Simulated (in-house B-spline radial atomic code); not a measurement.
**At⁺: [Xe] 4f14 5d10 6s2 6p3 8d1 (an excited or competing configuration)**

All numbers are computed (Dirac-Hartree-Fock, average of configuration; Fermi nucleus of rms radius 5.53912 fm) with a radial B-spline atomic code at the basis-set limit, not measured.

Z_r = [3n² - l(l+1)]/(2<r>); Z_e = n√(-2ε); the last column is Slater's effective charge. Values are occupation-weighted means over j. An effective charge above Z reflects the relativistic contraction of the inner shells.

| shell | electrons | ε (eV) | <r> (bohr) | Z_r | Z_e | Slater |
| --- | --- | --- | --- | --- | --- | --- |
| 1s | 2 | -96402 | 0.01529 | 98.11 | 84.17 | 84.70 |
| 2s | 2 | -17646 | 0.06356 | 94.40 | 72.03 | 80.85 |
| 2p | 6 | -15204 | 0.0582 | 85.91 | 66.86 | 80.85 |
| 3s | 2 | -4393.7 | 0.1651 | 81.79 | 53.91 | 73.75 |
| 3p | 6 | -3679.6 | 0.1671 | 74.81 | 49.34 | 73.75 |
| 3d | 10 | -2895.4 | 0.1529 | 68.66 | 43.76 | 63.85 |
| 4s | 2 | -1089.2 | 0.3629 | 66.14 | 35.79 | 57.25 |
| 4p | 6 | -848.57 | 0.3857 | 59.63 | 31.59 | 57.25 |
| 4d | 10 | -553.72 | 0.4053 | 51.81 | 25.52 | 45.85 |
| 4f | 14 | -240.18 | 0.4169 | 43.17 | 16.81 | 34.45 |
| 5s | 2 | -229.83 | 0.7963 | 47.09 | 20.55 | 27.35 |
| 5p | 6 | -157 | 0.8966 | 40.71 | 16.98 | 27.35 |
| 5d | 10 | -66.571 | 1.114 | 30.96 | 11.06 | 13.85 |
| 6s | 2 | -40.341 | 1.926 | 28.04 | 10.33 | 8.30 |
| 6p | 3 | -25.386 | 2.364 | 22.42 | 8.20 | 8.30 |
| 8d | 1 | -2.2553 | 16.75 | 5.55 | 3.26 | 2.00 |

The least bound orbital is 8d5/2 at -2.248 eV, and it is also the most diffuse (<r> = 16.82 bohr).

Spin-orbit splittings of the orbital energies (j = l + 1/2 above j = l - 1/2 when positive): 2p 2604 eV, 3p 594 eV, 3d 123.8 eV, 4p 150.3 eV, 4d 28.3 eV, 4f 6.68 eV, 5p 30.61 eV, 5d 4.162 eV, 6p 3.928 eV, 8d 0.0194 eV.

For the 1s electron the small component carries 10.6 % of the norm, the zero-frequency Breit interaction raises the level by 388.3 eV, self-energy by 255.9 eV, and vacuum polarisation lowers it by 57.18 eV.

Timing: the run behind this took 4 s of wall time on one thread (processor not recorded).
